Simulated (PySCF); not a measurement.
Ligand exchange on a metal centre used in film growth or etching (W Cl-CH3). All species are isolated molecules in the gas phase. One relaxed conformer stands for each flexible species; it need not be the lowest.

All values below come from PBE-D3(BJ)/def2-TZVP // PBE-D3(BJ)/def2-SVP (PySCF 2.14.0). 

```tsv
species	HOMO–LUMO gap (eV)	coordination number	HOMO (eV)	charge on the central atom (Mulliken) (e)
1 of 6 Cl replaced by CH3 ([W(Cl)5(CH3)])	[?]	6	-7.08	0.86
2 of 6 Cl replaced by CH3 ([W(Cl)4(CH3)2])	1.96	6	-7.12	0.87
3 of 6 Cl replaced by CH3 ([W(Cl)3(CH3)3])	2.60	6	-7.11	[?]
5 of 6 Cl replaced by CH3	[?]	[?]	-6.32	0.82
```

Question: What belongs in the gaps?

Answer: 
- 1 of 6 Cl replaced by CH3 ([W(Cl)5(CH3)]), HOMO–LUMO gap (eV): 1.61
- 3 of 6 Cl replaced by CH3 ([W(Cl)3(CH3)3]), charge on the central atom (Mulliken) (e): 0.83
- 5 of 6 Cl replaced by CH3, HOMO–LUMO gap (eV): 2.66
- 5 of 6 Cl replaced by CH3, coordination number: 6
